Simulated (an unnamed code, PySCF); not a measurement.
This PySCF input computes a r2SCAN/def2-TZVPD energy:

```python
from pyscf import gto, scf, dft

mol = gto.M(
    atom='''
    C    -1.52379418    0.06130286    0.07646245
    C    -0.32880716   -0.32837335   -0.77946214
    C     1.00775955   -0.07716829   -0.13590950
    O     1.16751738    0.39077004    0.96138732
    H    -1.52549417   -0.49086208    1.01625237
    H    -1.49533263    1.12247111    0.32386088
    H    -2.45717114   -0.14613921   -0.44755506
    H    -0.32357628    0.20529229   -1.73836024
    H    -0.35341482   -1.39076380   -1.05338353
    H     1.88390076   -0.36072591   -0.75845780
    ''',
    basis='def2-tzvpd',
    charge=0,
    spin=0,
    verbose=4,
)

mf = dft.RKS(mol, xc='r2scan').density_fit(auxbasis='def2-universal-jkfit')
mf.grids.level = 4
mf.conv_tol = 1e-9
mf.max_cycle = 100
mf.max_memory = 1500
mf.kernel()
if not mf.converged:
    mf = mf.newton()
    mf.kernel(mf.make_rdm1())
mf.analyze()
```

Q: Write an input for the same energy in the unnamed code and say what it gives.

A: 
Unnamed-code input:
```yaml
crystal:
  periodic: [false, false, false]
  atoms:
    - {symbol: C, position_ang: [-1.52379418, 0.06130286, 0.07646245]}
    - {symbol: C, position_ang: [-0.32880716, -0.32837335, -0.77946214]}
    - {symbol: C, position_ang: [1.00775955, -0.07716829, -0.13590950]}
    - {symbol: O, position_ang: [1.16751738, 0.39077004, 0.96138732]}
    - {symbol: H, position_ang: [-1.52549417, -0.49086208, 1.01625237]}
    - {symbol: H, position_ang: [-1.49533263, 1.12247111, 0.32386088]}
    - {symbol: H, position_ang: [-2.45717114, -0.14613921, -0.44755506]}
    - {symbol: H, position_ang: [-0.32357628, 0.20529229, -1.73836024]}
    - {symbol: H, position_ang: [-0.35341482, -1.39076380, -1.05338353]}
    - {symbol: H, position_ang: [1.88390076, -0.36072591, -0.75845780]}
basis:
  gaussian:
    orbitals: def2-TZVPD
hamiltonian:
  xc: {name: r2SCAN}
output: {forces: true}
```
It gives -193.10745 Eh, and PySCF -193.10753 Eh, a difference of 0.08 mEh, from the treatment of integrals and grids.
